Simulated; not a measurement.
Reactions of C$_{2}$H$_{7}$FSi (`CC(F)[SiH3]`).

Program: an electronic-structure code. Geometries: PBE0-D4/def2-TZVP. ΔE: electronic, gas phase. CBS: MP2 limit from def2 TZ/QZ plus the TZ coupled-cluster correction, frozen cores. This one scheme is used for every species, atoms too. Functionals use def2-TZVPP. No spin–orbit coupling; open shells (•) take unrestricted orbitals. Spin–orbit coupling would lower the free atoms: a little for C, F, Si. Elements past krypton have def2 core potentials. Bonds to Br, Mg, Se, Sn, Te are less sure, by a few kJ/mol each and by 10 to 20 or more in all where they break to atoms, as the def2 sets lack core-valence functions. Scalar relativity is left out up to krypton. Each species was taken in one conformer, which may not be the lowest.

| reaction | B2PLYP (kcal/mol) | ωB97M-V (kcal/mol) | PBE0-D4 (kcal/mol) | r2SCAN-D4 (kcal/mol) |
| --- | --- | --- | --- | --- |
| `CC(F)[SiH3]` + `CSB[SiH3]` → `[SiH3]BS[SiH3]` + `CC(C)F` | -22.1 | -22.0 | -22.2 | -22.1 |
| `CC(F)[SiH3]` + H₂O → `CC(O)F` + SiH₄ | 0.5 | 1.1 | 1.4 | 0.5 |
| `CC(F)[SiH3]` + `[NH2][Mg][SH]` → `CC(F)[SiH2]N` + `[MgH][SH]` | 2.8 | 0.8 | 1.0 | 2.1 |
| `CC(F)[SiH3]` + `CCBS` → `CCBS[SiH3]` + `CCF` | -18.0 | -17.3 | -18.4 | -18.0 |
| `CC(F)[SiH3]` + `CB(C)C[SiH3]` → `CC(F)[SiH2][SiH3]` + `CB(C)C` | 2.3 | 3.4 | 0.4 | 1.3 |
| `CC(F)[SiH3]` → 2 C• + F• + 7 H• + Si• | 915.3 | 927.3 | 923.2 | 925.8 |
| `CC(F)[SiH3]` + HBr → `FC([SiH3])Br` + CH₄ | 2.4 | 3.2 | 2.9 | 2.0 |
| `CC(F)[SiH3]` + `NC(O)(O)F` → `OC(O)(F)N[SiH3]` + `CCF` | -16.2 | -15.6 | -14.7 | -15.2 |
| `CC(F)[SiH3]` + H₂Te → `CC([SiH3])[TeH]` + H–F | -12.0 | -11.9 | -13.7 | -11.6 |
| `CC(F)[SiH3]` + `[Cl][SnH2][SeH]` → `C[Se][SnH2][Cl]` + `FC[SiH3]` | 4.2 | 4.9 | 4.6 | 5.0 |

Question: Give the CCSD(T)/CBS values in the same order. (Best estimate.)

Answer: the program gave: -22.9, 3.0, 3.1, -18.3, 2.6, 925.6, 3.0, -16.0, -17.7, 4.2 kcal/mol.

Largest T1 diagnostic: 0.015, for `[SiH3]BS[SiH3]`.

Wall-clock times of runs on species here (2 to 16 atoms): PBE0-D4/def2-TZVPP single point (27 runs), 0.15 to 10 s each; B97M-V/def2-TZVPP single point (22 runs), 0.45 to 19 s each; PBE0-D4/def2-TZVP relaxation (27 runs), 0.76 s to 2.2 min each; PBE0-D4/def2-TZVP vibrational analysis (22 runs), 0.8 s to 4.9 min each. They ran on 2 to 4 threads of various AMD EPYC, Arm Neoverse and Intel Xeon processors (where recorded). Some hosts were shared, and the program was a development build.
